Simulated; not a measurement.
`O=C=NB(Cl)Cl` + H₂S → `SB(Cl)Cl` + `N=C=O` at 400 K and 1 bar (ligand exchange at a B–N bond).

Program: an electronic-structure code. Geometries: PBE0-D4/def2-TZVP. ΔE: electronic, gas phase. CCSD(T)/CBS is the MP2 limit (def2-TZVPP, def2-QZVPP) plus CCSD(T) − MP2 in def2-TZVPP, frozen cores. This one scheme is used for every species. Each species was taken in one conformer, which may not be the lowest.

```tsv
species	CCSD(T)/CBS energy (Eh)	H − E (kJ/mol)	S (J/(mol·K))
`O=C=NB(Cl)Cl`	-1112.39409	82.0	372.3
H₂S	-398.97279	53.4	215.9
`SB(Cl)Cl`	-1342.83724	66.5	332.8
`N=C=O`	-168.51995	72.4	252.4
```

H − E and S are ideal-gas, rigid-rotor, harmonic terms from PBE0-D4/def2-TZVP, for one conformer and one mirror image of each species. 1 Eh = 2625.50 kJ/mol, R = 8.31446 J/(mol·K).

Problem. By hand: ΔE, ΔH, ΔS and ΔG.

Solution. ΔE = (-1342.83724) + (-168.51995) − (-1112.39409) − (-398.97279) = 0.00969 Eh = 25.4 kJ/mol. Δ(H − E) = 66.5 + 72.4 − 82.0 − 53.4 = 3.5, so ΔH = 28.9 kJ/mol. ΔS = 332.8 + 252.4 − 372.3 − 215.9 = -3.0 J/(mol·K). ΔG = 28.9 − 400 × (-3.0)/1000 = 30.1 kJ/mol.

Problem. By hand: the equilibrium constant, and the temperature at which ΔG would vanish if ΔH and ΔS stayed fixed.

Solution. log₁₀ K = −ΔG/(RT ln 10) = -3.9. ΔH and −TΔS have one sign here, so there is no such temperature.

The number of gas molecules stays the same, so ΔS is small and ΔH decides. A doubt of 5 kJ/mol in ΔE shifts log₁₀ K by 0.7 here. Other conformers and mirror images would add mixing entropy, several J/(mol·K) or more a flexible species. Modes under 60 cm⁻¹, often nearly free rotors, make the harmonic entropy too high. These are equilibria of isolated gas molecules and say nothing of rates. Largest T1 diagnostic: 0.018 (customary marks: 0.02 for closed shells, 0.045 for open ones).

ΔS is within the doubt of such terms, so its sign, and with it that verdict, could turn.

Wall-clock times of runs on species here (3 to 6 atoms): PBE0-D4/def2-TZVPP single point (4 runs), 0.25 to 1.9 s each; CCSD(T)/def2-TZVPP single point (4 runs), 0.3 to 66 s each; PBE0-D4/def2-TZVP relaxation (4 runs), 0.6 to 45 s each; PBE0-D4/def2-TZVP vibrational analysis (4 runs), 2.9 to 69 s each. They ran on 2 to 4 threads of Arm Neoverse V1 or Arm Neoverse V2 (where recorded). Some hosts were shared, and the program was a development build.
